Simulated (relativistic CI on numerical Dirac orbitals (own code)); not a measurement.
# What each ingredient does to the levels of Ds LII

Base calculation: Dirac-Coulomb-Breit CI, KLI orbitals optimised for each configuration, model QED, unscaled Slater integrals.

Configuration list (outside the closed core [Ar] 3d10): 4s²4p⁶4d¹⁰4f¹³, 4s²4p⁶4d⁹4f¹⁴, 4s²4p⁶4d¹⁰4f¹²5s, 4s²4p⁶4d¹⁰4f¹¹5s², 4s²4p⁶4d¹⁰4f¹²5p, 4s²4p⁵4d¹⁰4f¹⁴, 4s²4p⁶4d¹⁰4f¹¹5s5p, 4s²4p⁶4d⁹4f¹³5s, 4s²4p⁶4d¹⁰4f¹²5d, 4s²4p⁶4d⁹4f¹²5s², 4s²4p⁶4d¹⁰4f¹¹5s5d, 4s²4p⁶4d¹⁰4f¹¹5p², 4s²4p⁶4d⁸4f¹⁴5s, 4s4p⁶4d¹⁰4f¹⁴, 4s²4p⁶4d¹⁰4f¹²5f, 4s²4p⁶4d⁹4f¹³5p, 4s²4p⁶4d⁹4f¹²5s5p, 4s²4p⁶4d¹⁰4f¹¹5p5d, 4s²4p⁶4d⁸4f¹⁴5p, 4s²4p⁶4d¹⁰4f¹²6s, 4s²4p⁶4d¹⁰4f¹²5g, 4s²4p⁶4d⁸4f¹³5s², 4s²4p⁶4d⁹4f¹²5p², 4s²4p⁶4d¹⁰4f¹¹5d², 4s²4p⁶4d⁹4f¹³5d, 4s²4p⁵4d¹⁰4f¹²5s², 4s²4p⁶4d¹⁰4f¹²6p, 4s²4p⁶4d⁸4f¹⁴5d, 4s²4p⁵4d⁹4f¹⁴5s, 4s²4p⁵4d¹⁰4f¹³5s, 4s²4p⁶4d¹⁰4f¹²6d, 4s²4p⁶4d¹⁰4f¹²7s, 4s²4p⁶4d⁹4f¹³6s, 4p⁶4d¹⁰4f¹⁴5s. Levels of other configurations are missing.

Variants: (1) valence Slater integrals scaled by 0.9; (2) QED terms removed; (3) non-relativistic limit. Shifts of the energy above 4s²4p⁶4d¹⁰4f¹³ ²F°7/2, in eV, for the lowest level and the first level of each name with at least 55 % of one term (blank where a level changes its place among those of its configuration and J or its character, or is not in the variant):

```csv
Level,Base,Δ(1),Δ(2),Δ(3)
4s²4p⁶4d¹⁰4f¹³ ²F°7/2,0.000,0.000,0.000,0.000
4s²4p⁶4d¹⁰4f¹³ ²F°5/2,34.342,-0.016,-0.112,-34.342
4s²4p⁶4d¹⁰4f¹²5s ⁴H13/2,403.398,+0.600,-2.496,+400.393
4s²4p⁶4d¹⁰4f¹²5s ²H11/2,405.580,+0.391,-2.490,
4s²4p⁶4d¹⁰4f¹²5s ⁴F9/2,405.767,+0.381,-2.494,
4s²4p⁶4d¹⁰4f¹²5s ⁴H11/2,437.699,+0.589,-2.605,
4s²4p⁶4d¹⁰4f¹²5s ⁴H9/2,437.728,+0.622,-2.606,
4s²4p⁶4d¹⁰4f¹²5s ⁴F7/2,439.890,+0.436,-2.607,+366.902
4s²4p⁶4d¹⁰4f¹²5s ⁴F5/2,441.373,+0.299,-2.605,
4s²4p⁶4d¹⁰4f¹²5s ⁴P5/2,448.069,-0.343,-2.605,
4s²4p⁶4d¹⁰4f¹²5s ²I13/2,449.715,-0.678,-2.604,+368.758
4s²4p⁶4d¹⁰4f¹²5s ²I11/2,449.900,-0.664,-2.603,+368.573
4s²4p⁶4d¹⁰4f¹²5s ⁴P3/2,452.749,-0.774,-2.605,+365.441
4s²4p⁶4d¹⁰4f¹²5s ²P1/2,454.257,-0.933,-2.602,+366.323
```

At this charge energies of transitions that change n are usually good to better than 1 %, and those within a shell (Δn = 0) to a few per cent.

Ionisation energy from the two ground configurations alone: base 2918.54 eV.

LS names give the leading component of a level, which can be under half, so a name can repeat, a term be missing and a line seem to break the LS rules.

Cost: 4 timed runs behind this took 12 to 15 s of wall time each, on one thread (processor not recorded).
